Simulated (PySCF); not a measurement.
These are PySCF with PBE-D3(BJ)/def2-TZVP // TPSS-D3(BJ)/def2-SVP values and carry that method's errors. Isolated molecules, 0 K electronic values unless said otherwise. 

Reference species: [Cu(CNH)(CH3)] (neutral, multiplicity 1).

The coordination number comes out as 2. The charge on the central atom (meta-Löwdin) comes out as 0.49 e. The LUMO is -2.17 eV and the HOMO–LUMO gap is 2.83 eV.

Changed species: [Cu(CO)(CH3)] (L = CO, X = CH3; the reference has L = CNH, X = CH3).

Q: Predict the effect on the coordination number, charge on the central atom (meta-Löwdin), LUMO and HOMO–LUMO gap.

A: the coordination number is nearly the same; the charge on the central atom (meta-Löwdin) rises by 0.03 e, to 0.52 e; the LUMO falls by 1.01 eV, to -3.18 eV; the HOMO–LUMO gap drops by 0.35 eV, to 2.48 eV.
